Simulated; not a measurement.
Reactions of `[NH2][AlH][SeH]`.

Program: an electronic-structure code. Geometries: PBE0-D4/def2-TZVP. ΔE: electronic, gas phase. CCSD(T)/CBS adds triple-zeta CCSD(T) − MP2 to the extrapolated MP2 energy (def2 sets, frozen cores). This one scheme is used for every species. DFT in def2-TZVPP. def2 core potentials past Kr. For Br, In, Se outer-core shells are correlated without core-valence functions, which leaves a few kJ/mol of doubt a bond. Scalar relativity is left out up to krypton. Each species was taken in one conformer, which may not be the lowest.

```
                                                                          reaction  CCSD(T)/CBS(def2) (kJ/mol)
     `[NH2][AlH][SeH]` + `[CH3][InH][Cl]` → `[CH3][In]([Cl])[SeH]` + `[NH2][AlH2]`                           4
                       `[NH2][AlH][SeH]` + `CO[Si]N` → `C[O][AlH][SeH]` + `N[Si]N`                           1
                                 `[NH2][AlH][SeH]` + HBr → `[NH2][AlH][Br]` + H₂Se                         -46
`[NH2][AlH][SeH]` + `CN[Si](Cl)(Cl)Cl` → `C[NH][AlH][NH2]` + `Cl[Si](Cl)(Cl)[SeH]`                           ?
```

Q: Fill in the missing values. (Best estimate.)

A: the program gave: `[NH2][AlH][SeH]` + `CN[Si](Cl)(Cl)Cl` → `C[NH][AlH][NH2]` + `Cl[Si](Cl)(Cl)[SeH]`: +53.4 kJ/mol.

Largest T1 diagnostic: 0.013, for `CO[Si]N`.

Wall-clock times of runs on species here (2 to 11 atoms): PBE0-D4/def2-TZVPP single point (13 runs), 0.5 to 4 s each; PBE0-D4/def2-TZVP vibrational analysis (12 runs), 3.5 s to 3.1 min each. They ran on 2 to 8 threads of various AMD EPYC, Arm Neoverse and Intel Xeon processors (where recorded). Some hosts were shared, and the program was a development build.
